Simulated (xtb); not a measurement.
xtb was given this input, for sulfuric acid in a triplet state (an excited state; the ground state is a singlet):
```
$ xtb mol.xyz --gfn 2 --uhf 2 --opt vtight --json

# file mol.xyz
7

O     -0.66708454     1.11326833     0.27304850
S     -0.23893170    -0.39754976    -0.00660965
O     -0.78437482    -0.74059203    -1.24877047
O     -0.45994498    -1.19236826     1.05276248
O      1.28786466    -0.11955943    -0.23374116
H     -0.88520315     1.43971590    -0.54558039
H      1.73525897    -0.26990775     0.64337618
```

**Question.** What does this run give for the dipole moment, total energy at the end of the optimisation?

**Answer.** 
dipole moment: 2.94 D
total energy at the end of the optimisation: -20.364686 Ha

Both values belong to the relaxed triplet, in which one S–OH bond has largely broken (Wiberg bond order 0.30), not to ordinary sulfuric acid.
